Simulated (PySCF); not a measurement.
Two-component Hartree-Fock for U(66+) (uranium, charge +66)

Start: [Ar] 3d8; 3d3/2 filled at m_j = -3/2, -1/2, +1/2, +3/2; 3d5/2 filled at m_j = -1/2, +1/2, +3/2, +5/2. Calculated with PySCF 2.14 in an uncontracted even-tempered set (15 s from 23 bohr⁻², ratio 2.8; 13 p from 29 bohr⁻², ratio 2.8; 8 d from 29 bohr⁻², ratio 2.8; 3 f from 100 bohr⁻², ratio 3): generalised Hartree-Fock with the X2C-1e Hamiltonian and a Gaussian nucleus; one run each with spin-orbit coupling (SO) switched off, then screened by Boettger's factors.

```csv
spinor shell,electrons,"ε, spin-free (eV)","ε, screened SO (eV)",weight of nominal j (screened SO),"rms radius, screened SO (bohr)"
1s1/2,2,-120899.8,-120820.6,1.000,0.0153
2s1/2,2,-26372.4,-26346.1,1.000,0.0617
2p1/2,2,-22728.4,-25576.1,1.000,0.0516
2p3/2,4,-22728.4,-21710.2,1.000,0.0610
3s1/2,2,-9717.4,-9709.6,1.000,0.154
3p1/2,2,-8671.5,-9385.3,1.000,0.146
3p3/2,4,-8671.5,-8408.4,1.000,0.164
3d3/2,4,-7826.8,-7942.1,0.999,0.140
3d5/2,4,-7826.8,-7744.0,0.999,0.144
```

| quantity | spin-free | screened SO |
| --- | --- | --- |
| E (hartree) | -23754.54736 | -23840.67296 |
| M_J | 4 | 4 |
| ⟨J²⟩ | 20.000 | 20.000 |
| ⟨L²⟩ | 12.000 | 13.478 |
| ⟨S²⟩ | 2.000 | 1.839 |

Each row is a mean over spinors that exchange with the open shell spreads.

Breit and QED terms are absent; they matter most for the inner s and p1/2 levels.

Densities and radii are taken from the X2C orbitals without a picture-change correction, which distorts them close to the nucleus.

Without spin-orbit coupling the j labels of p, d and f shells carry no meaning; the spin-free column gives the mean over the occupied spinors of each nl shell.

Run times: of two timed runs behind this, the shorter took 6.7 s of wall time and the longer 15 s, on one thread of Arm Neoverse N1. The hosts were shared with other jobs. Work shared with other runs, such as the integrals, isn't counted.
